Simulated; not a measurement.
Consider the redistribution: `FBC(F)Cl` + `F[SiH2][SiH3]` → `BC(F)Cl` + `F[SiH2][SiH2]F`.

Isolated molecules relaxed with PBE0-D4/def2-TZVP; ΔE leaves out vibrations. CCSD(T)/CBS is the MP2 limit (def2-TZVPP, def2-QZVPP) plus CCSD(T) − MP2 in def2-TZVPP, frozen cores. This one scheme is used for every species. DFT in def2-TZVPP. B3LYP here is the variant with VWN-RPA as its local correlation; programs differ in this. One conformer a species, not always the lowest. Close contacts that the SMILES don't draw, and that count in the energies: Cl···B 2.15 Å in `BC(F)Cl`.

```csv
level,ΔE (kcal/mol),difference from CCSD(T)/CBS
PBE-D4,4.5,0.8
r2SCAN-D4,4.0,0.3
B3LYP-D4,5.0,1.3
ωB97X-V,5.0,1.3
ωB97M-V,4.4,0.7
B2PLYP,4.5,0.8
B3LYP,5.0,1.3
HF/def2-TZVPP,7.4,3.7
CCSD(T)/def2-TZVPP,5.1,1.4
MP2/CBS(def2),2.2,-1.5
CCSD(T)/CBS,3.7,0
```

Largest T1 diagnostic among the species: 0.013.

In def2-TZVPP, CCSD(T) changes the Hartree–Fock value by −2.2 kcal/mol (the triples alone add −0.5 kcal/mol) and MP2 changes it by −3.8 kcal/mol.

CCSD(T)/CBS has its own doubt, a few kJ/mol and more with outer-core shells, so smaller differences from it don't rank the levels.

Wall times of runs on species here (7 to 8 atoms): PBE-D4/def2-TZVPP single point (4 runs), 1.4 to 2.7 s each; PBE0-D4/def2-TZVP vibrational analysis (3 runs), 40 s to 1.9 min each. They ran on 2 threads of AMD EPYC 7R13 or Arm Neoverse V1 (where recorded). Some hosts were shared, and the program was a development build.
